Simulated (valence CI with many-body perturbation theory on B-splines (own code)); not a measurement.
## Lv65+: E2, M1 decay

Calculated by relativistic CI+MBPT: five valence electrons over a frozen Dirac-Fock core [Kr] 4d10, radial functions for each j: 7 s, 7 p, 7 d, 7 f, 4 g, 2 h, with the one-electron correlation potential Σ1 (screened to all orders), the two-electron term Σ2, the three-electron term Σ3, Breit, model QED; selected single and double excitations, second order for the rest, scaled by the run's own slope (own B-spline code, finite nucleus).

No measured spectrum was set against this ion. As an estimate, large intervals hold to a few tenths of a per cent, small ones and those within an open d or f shell to about a per cent. Among the levels kept, up to 970 cm⁻¹ of a level comes from second order outside the variational space, and about a tenth of that is noise between levels of different J, which matters for small intervals. Only levels of the ground parity were solved; by the run's estimate the other parity begins above the list, which can be wrong where configurations are misplaced. The start configuration was taken from a lighter ion of the sequence.

Lines 51 to 100 of 120 in falling wavelength, among levels below 259.29 eV, chosen from the decays that carry over 1 % of a level's rate. Wavelengths and rates use the calculated energies. Electric multipoles are in the length gauge, E1 and E2 with the static RPA response of the core. Weak lines are less certain than strong ones. Lines between different terms over intervals too small for the method are left out, as are lines whose strength nearly cancels. Branching is blank where the lifetime is uncertain.

Levels are named by their leading jj configuration (3d3/2^4 stands for four electrons in 3d with j = 3/2), which in mixed levels can hold well under half, so a name can repeat and another be missing. Letters in brackets count levels of one name in rising energy.

| λ vac (Å) | Upper | Lower | Type | A (s⁻¹) | Branch % |
| --- | --- | --- | --- | --- | --- |
| 271.6 | (4f5/2^3 4f7/2^2) J=9/2 [b] | (4f5/2^4 4f7/2) J=7/2 [b] | M1 | 2.31e+05 | 17.3 |
| 268.9 | (4f5/2^3 4f7/2^2) J=13/2 [a] | (4f5/2^4 4f7/2) J=11/2 [a] | M1 | 5.25e+05 | 34.6 |
| 268.6 | (4f5/2^3 4f7/2^2) J=5/2 [c] | (4f5/2^4 4f7/2) J=5/2 [b] | M1 | 1.46e+05 | 23.0 |
| 265.2 | (4f5/2^3 4f7/2^2) J=11/2 [a] | (4f5/2^4 4f7/2) J=9/2 [a] | M1 | 9.90e+05 | 58.3 |
| 265.1 | (4f5/2^4 4f7/2) J=7/2 [a] | (4f5/2^5) J=5/2 | M1 | 1.86e+06 | 100.0 |
| 264.3 | (4f5/2^3 4f7/2^2) J=11/2 [d] | (4f5/2^4 4f7/2) J=11/2 [b] | M1 | 1.44e+05 | 17.0 |
| 263.3 | (4f5/2^3 4f7/2^2) J=9/2 [d] | (4f5/2^4 4f7/2) J=9/2 [b] | M1 | 8.49e+04 | 6.2 |
| 262.2 | (4f5/2^3 4f7/2^2) J=11/2 [c] | (4f5/2^4 4f7/2) J=9/2 [b] | M1 | 3.92e+05 | 29.8 |
| 260.7 | (4f5/2^3 4f7/2^2) J=9/2 [c] | (4f5/2^4 4f7/2) J=7/2 [b] | M1 | 5.53e+05 | 60.3 |
| 259.9 | (4f5/2^3 4f7/2^2) J=15/2 [a] | (4f5/2^4 4f7/2) J=15/2 | M1 | 1.45e+06 | 88.7 |
| 255.0 | (4f5/2^4 4f7/2) J=5/2 [a] | (4f5/2^5) J=5/2 | M1 | 1.59e+06 | 100.0 |
| 253.9 | (4f5/2^3 4f7/2^2) J=3/2 [a] | (4f5/2^4 4f7/2) J=1/2 | M1 | 1.29e+06 | 57.0 |
| 253.0 | (4f5/2^3 4f7/2^2) J=1/2 [a] | (4f5/2^4 4f7/2) J=1/2 | M1 | 3.59e+05 | 15.0 |
| 249.2 | (4f5/2^4 4f7/2) J=3/2 [a] | (4f5/2^5) J=5/2 | M1 | 9.67e+05 | 100.0 |
| 248.8 | (4f5/2^3 4f7/2^2) J=17/2 [a] | (4f5/2^4 4f7/2) J=15/2 | M1 | 1.12e+06 | 100.0 |
| 248.7 | (4f5/2^3 4f7/2^2) J=15/2 [b] | (4f5/2^4 4f7/2) J=13/2 | M1 | 7.45e+05 | 99.9 |
| 248.7 | (4f5/2^3 4f7/2^2) J=5/2 [a] | (4f5/2^4 4f7/2) J=3/2 [a] | M1 | 1.01e+06 | 29.8 |
| 248.4 | (4f5/2^3 4f7/2^2) J=13/2 [a] | (4f5/2^4 4f7/2) J=15/2 | M1 | 2.13e+04 | 1.4 |
| 248.2 | (4f5/2^3 4f7/2^2) J=7/2 [c] | (4f5/2^4 4f7/2) J=9/2 [b] | M1 | 4.16e+05 | 47.8 |
| 245.5 | (4f5/2^3 4f7/2^2) J=9/2 [d] | (4f5/2^4 4f7/2) J=7/2 [b] | M1 | 2.18e+05 | 16.0 |
| 244.2 | (4f5/2^3 4f7/2^2) J=9/2 [a] | (4f5/2^4 4f7/2) J=7/2 [a] | M1 | 3.01e+06 | 92.0 |
| 243.1 | (4f5/2^3 4f7/2^2) J=5/2 [a] | (4f5/2^4 4f7/2) J=5/2 [a] | M1 | 1.25e+06 | 36.7 |
| 242.2 | (4f5/2^3 4f7/2^2) J=13/2 [b] | (4f5/2^4 4f7/2) J=13/2 | M1 | 2.03e+05 | 24.3 |
| 242.0 | (4f5/2^3 4f7/2^2) J=11/2 [d] | (4f5/2^4 4f7/2) J=9/2 [b] | M1 | 6.74e+04 | 8.0 |
| 242.0 | (4f5/2^3 4f7/2^2) J=7/2 [b] | (4f5/2^4 4f7/2) J=9/2 [a] | M1 | 9.32e+05 | 78.2 |
| 242.0 | (4f5/2^3 4f7/2^2) J=11/2 [b] | (4f5/2^4 4f7/2) J=13/2 | M1 | 8.58e+04 |  |
| 240.7 | (4f5/2^3 4f7/2^2) J=9/2 [b] | (4f5/2^4 4f7/2) J=9/2 [a] | M1 | 6.25e+05 | 46.8 |
| 239.6 | (4f5/2^3 4f7/2^2) J=3/2 [a] | (4f5/2^4 4f7/2) J=3/2 [a] | M1 | 7.55e+05 | 33.3 |
| 239.4 | (4f5/2^3 4f7/2^2) J=9/2 [c] | (4f5/2^4 4f7/2) J=11/2 [a] | M1 | 2.69e+05 | 29.3 |
| 239.4 | (4f5/2^3 4f7/2^2) J=5/2 [c] | (4f5/2^4 4f7/2) J=7/2 [b] | M1 | 1.92e+05 | 30.2 |
| 239.1 | (4f5/2^3 4f7/2^2) J=7/2 [a] | (4f5/2^4 4f7/2) J=5/2 [a] | M1 | 1.78e+06 | 64.8 |
| 238.8 | (4f5/2^3 4f7/2^2) J=1/2 [a] | (4f5/2^4 4f7/2) J=3/2 [a] | M1 | 2.03e+06 | 85.0 |
| 238.1 | (4f5/2^3 4f7/2^2) J=13/2 [b] | (4f5/2^4 4f7/2) J=11/2 [a] | M1 | 3.02e+04 | 3.6 |
| 237.9 | (4f5/2^3 4f7/2^2) J=11/2 [b] | (4f5/2^4 4f7/2) J=11/2 [a] | M1 | 4.44e+05 |  |
| 235.4 | (4f5/2^4 4f7/2) J=1/2 | (4f5/2^5) J=5/2 | E2 | 2.70e+02 | 36.1 |
| 234.6 | (4f5/2^3 4f7/2^2) J=5/2 [a] | (4f5/2^4 4f7/2) J=7/2 [a] | M1 | 1.11e+06 | 32.7 |
| 234.4 | (4f5/2^3 4f7/2^2) J=3/2 [a] | (4f5/2^4 4f7/2) J=5/2 [a] | M1 | 2.00e+05 | 8.8 |
| 232.4 | (4f5/2^3 4f7/2^2) J=13/2 [c] | (4f5/2^4 4f7/2) J=11/2 [a] | M1 | 4.29e+05 | 89.6 |
| 232.4 | (4f5/2^3 4f7/2^2) J=7/2 [c] | (4f5/2^4 4f7/2) J=7/2 [b] | M1 | 3.94e+05 | 45.3 |
| 232.2 | (4f5/2^3 4f7/2^2) J=9/2 [c] | (4f5/2^4 4f7/2) J=9/2 [a] | M1 | 1.82e+04 | 2.0 |
| 230.9 | (4f5/2^3 4f7/2^2) J=7/2 [a] | (4f5/2^4 4f7/2) J=7/2 [a] | M1 | 6.89e+05 | 25.1 |
| 230.7 | (4f5/2^3 4f7/2^2) J=11/2 [b] | (4f5/2^4 4f7/2) J=9/2 [a] | M1 | 5.78e+04 |  |
| 227.1 | (4f5/2^3 4f7/2^2) J=5/2 [b] | (4f5/2^4 4f7/2) J=3/2 [a] | M1 | 4.76e+05 | 21.9 |
| 227.0 | (4f5/2^3 4f7/2^2) J=19/2 | (4f5/2^4 4f7/2) J=15/2 | E2 | 7.13e+01 | 9.9 |
| 226.6 | (4f5/2^3 4f7/2^2) J=9/2 [d] | (4f5/2^4 4f7/2) J=11/2 [a] | M1 | 5.39e+05 | 39.5 |
| 225.7 | (4f5/2^3 4f7/2^2) J=11/2 [c] | (4f5/2^4 4f7/2) J=11/2 [a] | M1 | 9.08e+04 | 6.9 |
| 225.6 | (4f5/2^4 4f7/2) J=9/2 [a] | (4f5/2^5) J=5/2 | E2 | 1.69e+02 | 3.8 |
| 225.1 | (4f5/2^3 4f7/2^2) J=3/2 [b] | (4f5/2^4 4f7/2) J=1/2 | M1 | 1.66e+05 | 15.4 |
| 223.3 | (4f5/2^3 4f7/2^2) J=17/2 [b] | (4f5/2^4 4f7/2) J=15/2 | M1 | 1.70e+03 | 96.6 |
| 222.4 | (4f5/2^3 4f7/2^2) J=5/2 [b] | (4f5/2^4 4f7/2) J=5/2 [a] | M1 | 1.38e+06 | 63.3 |

The calculation behind this took 4.2 min of wall time on one thread of Intel Xeon at 2.3 GHz. The host was shared, so the time is rough.
